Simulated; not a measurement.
Input:

Input:
```yaml
crystal:
  periodic: [false, false, false]
  atoms:
    - {symbol: Mo, position_ang: [0.20935637, -0.13520339, -0.18170796]}
    - {symbol: O, position_ang: [1.68655512, -0.67637799, -0.71148745]}
    - {symbol: Cl, position_ang: [0.65959710, 0.87210235, 1.79322731]}
    - {symbol: Cl, position_ang: [-0.70672113, 1.53271676, -1.40604275]}
    - {symbol: Cl, position_ang: [-1.26378236, -1.75249168, 0.39655860]}
basis:
  gaussian:
    orbitals: def2-TZVPD
hamiltonian:
  xc: {name: HSE06}
magnetization: {spin_polarized: true, initial_magnetization: 1}
output: {forces: true}
```

Question: What final total energy does it print?

Answer: -1523.73453 Eh (HSE06/def2-TZVPD). The basis has 218 functions.

The spin state was set by rule; other spins were not relaxed.
